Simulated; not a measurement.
Basis-set extrapolation for C3H9AlS, SMILES `C[CH](C)[AlH][SH]` (PBE0-D4/def2-TZVP geometry, frozen core, the Gaussian-basis code of the program). Multiplicity 1, RHF reference.

```json
{"": "HF", "def2-TZVPP": "-758.397457", "def2-QZVPP": "-758.421298"}
{"": "MP2 correlation", "def2-TZVPP": "-0.790520", "def2-QZVPP": "-0.845350"}
{"": "CCSD(T) correlation", "def2-TZVPP": "-0.888945", "def2-QZVPP": "not run"}
```

Energies in hartree. Use E(X) = E(∞) + A·exp(−7.88·√X) for Hartree–Fock and E(X) = E(∞) + B·X^(−2.97) for correlation, with X = 3 and 4, and add CCSD(T) minus MP2 of the smaller set to the MP2 limit.

What is the CCSD(T) energy at the basis-set limit?

HF limit: -758.421298 + (-0.023841) × 0.13774 = -758.42458. MP2 limit: -0.845350 + (-0.054830) × 0.74074 = -0.88596. Higher-order term: -0.888945 − (-0.790520) = -0.09842. Total: -759.40896 hartree, 321.8 kJ/mol below CCSD(T)/def2-TZVPP.

Wall times of runs on this molecule (14 atoms): PBE0-D4/def2-TZVPP single point, 4.7 s; CCSD(T)/def2-TZVPP single point, 15 min. They ran on 4 threads of Arm Neoverse V1. The hosts were shared, so the times are rough. The program was a development build.
